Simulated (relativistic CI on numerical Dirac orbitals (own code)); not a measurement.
# Slater and spin-orbit integrals, Cm⁷⁶⁺

These numbers are calculated, not measured: Dirac-Coulomb-Breit CI, separate exchange-only KLI orbitals for each configuration, QED by a radiative potential, unscaled Slater integrals (own radial code, finite nucleus).

Slater integrals F^k, G^k are unscaled and averaged over j, outside the closed core [Ne]; ζ comes from projecting the Hamiltonian with its Breit term on Σ l·s of the shell.

- 3s²3p⁶3d²: F^2(3d,3d) = 845900, F^4(3d,3d) = 547070, ζ(3d) = 822370 cm⁻¹; <r>(3d) = 0.121, <r^2>(3d) = 0.01693 (bohr units).
- 3s²3p⁵3d³: ζ(3p) = 6.6623e+06, F^2(3d,3d) = 845220, F^4(3d,3d) = 546610, F^2(3p,3d) = 730270, G^1(3p,3d) = 769060, G^3(3p,3d) = 514420, ζ(3d) = 818030 cm⁻¹; <r>(3p) = 0.1335, <r^2>(3p) = 0.0208, <r>(3d) = 0.1211, <r^2>(3d) = 0.01696 (bohr units).
- 3s3p⁶3d³: F^2(3d,3d) = 845050, F^4(3d,3d) = 546490, G^2(3s,3d) = 625430, ζ(3d) = 820990 cm⁻¹; <r>(3s) = 0.1316, <r^2>(3s) = 0.01994, <r>(3d) = 0.1211, <r^2>(3d) = 0.01697 (bohr units).

Problem. Give the Racah parameters of the d shell in 3s²3p⁶3d².

Solution. B = F²/49 − 5F⁴/441 = 11061 cm⁻¹ and C = 35F⁴/441 = 43418 cm⁻¹.

Averages of the first 10 configurations, taken without configuration mixing, which lowers the lowest level and can move excited configurations by several eV; other configurations of the list can lie among them:

| Configuration | Parity | States | Average energy above the lowest level (eV) |
| --- | --- | --- | --- |
| 3s²3p⁶3d² | even | 45 | 314.7 |
| 3s²3p⁵3d³ | odd | 720 | 1283.5 |
| 3s3p⁶3d³ | even | 240 | 2453.3 |
| 3s²3p⁶3d4s | even | 20 | 3948.5 |
| 3s²3p⁶3d4p | odd | 60 | 4401.2 |
| 3s²3p⁶3d4d | even | 100 | 4793.1 |
| 3s²3p⁵3d²4s | odd | 540 | 4903.6 |
| 3s²3p⁶3d4f | odd | 140 | 5007.7 |
| 3s²3p⁵3d²4p | even | 1620 | 5356.8 |
| 3s²3p⁶4s² | even | 1 | 7637.0 |

The calculation behind this took 1 s on one thread of Arm Neoverse V2. The host was shared with other jobs.
